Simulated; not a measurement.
`BOB[SiH3]` + `C=CC(=C)Cl` → `B/C=C(\Cl)C=C` + `OB[SiH3]`  (formal exchange of groups at a B–O bond)

Calculated with an electronic-structure code (gas phase, PBE0-D4/def2-TZVP geometries, no zero-point term in ΔE). CCSD(T)/CBS adds triple-zeta CCSD(T) − MP2 to the extrapolated MP2 energy (def2 sets, frozen cores). DFT in def2-TZVPP. B3LYP here is the variant with VWN-RPA as its local correlation; programs differ in this. One conformer a species, not always the lowest.

```
             level  ΔE (kJ/mol)  difference from CCSD(T)/CBS
            PBE-D4         62.4                        -17.9
         r2SCAN-D4         70.1                        -10.2
           PBE0-D4         69.8                        -10.5
          B3LYP-D4         76.4                         -3.9
           ωB97X-V         80.5                          0.2
           ωB97M-V         79.2                         -1.1
            B2PLYP         79.2                         -1.1
               PBE         64.0                        -16.3
            r2SCAN         70.6                         -9.7
              PBE0         71.3                         -9.0
             B3LYP         79.1                         -1.2
     HF/def2-TZVPP        100.5                         20.2
    MP2/def2-TZVPP         76.4                         -3.9
SCS-MP2/def2-TZVPP         81.8                          1.5
   CCSD/def2-TZVPP         83.9                          3.6
CCSD(T)/def2-TZVPP         79.8                         -0.5
     HF/def2-QZVPP        101.6                         21.3
    MP2/def2-QZVPP         77.1                         -3.2
SCS-MP2/def2-QZVPP         82.4                          2.1
      HF/CBS(def2)        101.8                         21.5
     MP2/CBS(def2)         76.9                         -3.4
    CCSD/CBS(def2)         84.5                          4.2
       CCSD(T)/CBS         80.3                            0
```

Largest T1 diagnostic among the species: 0.014.

From PBE to PBE0 (25 % exact exchange), in def2-TZVPP and without D4, ΔE moves by +7.3 kJ/mol. In def2-TZVPP, CCSD(T) changes the Hartree–Fock value by −20.7 kJ/mol (the triples alone add −4.1 kJ/mol) and MP2 changes it by −24.1 kJ/mol.

CCSD(T)/CBS has its own doubt, a few kJ/mol and more with outer-core shells, so smaller differences from it don't rank the levels.

Wall-clock times of runs on species here (8 to 12 atoms): PBE-D4/def2-TZVPP single point (4 runs), 1.8 to 2.9 s each; B3LYP-D4/def2-TZVPP single point (4 runs), 2.6 to 5.5 s each; wB97X-V/def2-TZVPP single point (4 runs), 6 to 9.5 s each; wB97M-V/def2-TZVPP single point (4 runs), 8 to 13 s each; PBE0-D4/def2-TZVP relaxation (4 runs), 18 to 62 s each; PBE0-D4/def2-TZVP vibrational analysis (3 runs), 57 s to 3.6 min each. They ran on 2 to 4 threads of Arm Neoverse V1 or Arm Neoverse V2 (where recorded). Some hosts were shared, and the program was a development build.
